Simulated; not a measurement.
Species: H3In, SMILES `[InH3]` (charge 0, multiplicity 1).

Give a relaxed geometry from the program with PBE-D3(BJ)/def2-TZVP.

The relaxation ends at a trigonal planar minimum (the atoms follow the SMILES, hydrogens last).
Bonded distances (Å): In1–H2 1.736, In1–H3 1.736, In1–H4 1.736. Angles (°): H2–In1–H3 120.0, H2–In1–H4 120.0, H3–In1–H4 120.0.
